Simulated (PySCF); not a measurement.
Cl₂H₅NSi₂, SMILES Cl[SiH2]N[SiH2]Cl. Atoms are numbered in the order given.

```xyz
10

Si    -0.8072     1.3252     0.0551
Cl     0.3775     3.0267     0.1074
N      0.0000     0.0000    -0.7096
Si     0.8072    -1.3252     0.0551
Cl    -0.3775    -3.0267     0.1074
H     -2.0298     1.6860    -0.7081
H     -1.0961     0.9344     1.4580
H      0.0000     0.0000    -1.7271
H      2.0298    -1.6860    -0.7081
H      1.0961    -0.9344     1.4580
```
Charge 0, spin multiplicity 1.

Geometry optimised at PBE0-D3(BJ)/def2-SVP. The values are those of a single conformer.

Method: PBE/def2-TZVP run with PySCF.

ESP charges are fitted to the potential on shells at 1.4 to 2.0 van der Waals radii. Atomic charges (e):

```json
[
 {"atom": "Si1", "IAO": "0.88", "Löwdin": "-0.14", "meta-Löwdin": "0.73", "ESP fit": "0.12"},
 {"atom": "Cl2", "IAO": "-0.32", "Löwdin": "0.20", "meta-Löwdin": "-0.30", "ESP fit": "-0.12"},
 {"atom": "N3", "IAO": "-0.91", "Löwdin": "-0.20", "meta-Löwdin": "-0.76", "ESP fit": "-0.41"},
 {"atom": "Si4", "IAO": "0.88", "Löwdin": "-0.14", "meta-Löwdin": "0.73", "ESP fit": "0.12"},
 {"atom": "Cl5", "IAO": "-0.32", "Löwdin": "0.20", "meta-Löwdin": "-0.30", "ESP fit": "-0.12"},
 {"atom": "H6", "IAO": "-0.12", "Löwdin": "-0.03", "meta-Löwdin": "-0.09", "ESP fit": "0.00"},
 {"atom": "H7", "IAO": "-0.12", "Löwdin": "-0.03", "meta-Löwdin": "-0.09", "ESP fit": "0.03"},
 {"atom": "H8", "IAO": "0.28", "Löwdin": "0.18", "meta-Löwdin": "0.25", "ESP fit": "0.34"},
 {"atom": "H9", "IAO": "-0.12", "Löwdin": "-0.03", "meta-Löwdin": "-0.09", "ESP fit": "0.00"},
 {"atom": "H10", "IAO": "-0.12", "Löwdin": "-0.03", "meta-Löwdin": "-0.09", "ESP fit": "0.03"}
]
```

Question: Give the Mayer and Wiberg (Löwdin basis) orders of the bonds. (The exact figures need the calculation; the answer reports its results.)

Answer: 
```json
[
 {"bond": "Si1–Cl2", "Mayer": "1.18", "Wiberg": "1.85"},
 {"bond": "Si1–N3", "Mayer": "1.15", "Wiberg": "1.45"},
 {"bond": "N3–Si4", "Mayer": "1.15", "Wiberg": "1.45"},
 {"bond": "Si4–Cl5", "Mayer": "1.18", "Wiberg": "1.85"},
 {"bond": "Si1–H6", "Mayer": "0.93", "Wiberg": "0.94"},
 {"bond": "Si1–H7", "Mayer": "0.93", "Wiberg": "0.93"},
 {"bond": "N3–H8", "Mayer": "0.89", "Wiberg": "0.87"},
 {"bond": "Si4–H9", "Mayer": "0.93", "Wiberg": "0.94"},
 {"bond": "Si4–H10", "Mayer": "0.93", "Wiberg": "0.93"}
]
```
